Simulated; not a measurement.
The same group exchange along the group B, Al, In.

Computed with an electronic-structure code on PBE0-D4/def2-TZVP structures; ΔE is electronic, products minus reactants. CCSD(T)/CBS is the MP2 limit (def2-TZVPP, def2-QZVPP) plus CCSD(T) − MP2 in def2-TZVPP, frozen cores. Functionals use def2-TZVPP. Elements past krypton have def2 core potentials. For In outer-core shells are correlated without core-valence functions, which leaves a few kJ/mol of doubt a bond. One conformer a species, not always the lowest.

```csv
reaction,PBE-D4 (eV),B97M-V (eV),CCSD(T)/CBS(def2) (eV)
`COB(C)F` + `C=CF` → `C=C(C)F` + `CB(O)F`,-0.88,-0.91,-0.89
`C[O][Al]([CH3])[F]` + `C=CF` → `C=C(C)F` + `[CH3][Al]([OH])[F]`,-0.87,-0.90,-0.90
`C[O][In]([CH3])[F]` + `C=CF` → `C=C(C)F` + `[CH3][In]([OH])[F]`,-0.81,-0.83,-0.83
```

Largest T1 diagnostic: 0.016, for `[CH3][In]([OH])[F]`.

Wall times of runs on species here: PBE0-D4/def2-TZVP vibrational analysis (8 runs), 30 s to 2.9 min each. They ran on 2 to 4 threads of Arm Neoverse V1 or Arm Neoverse V2 (where recorded). Some shared hosts; development build.
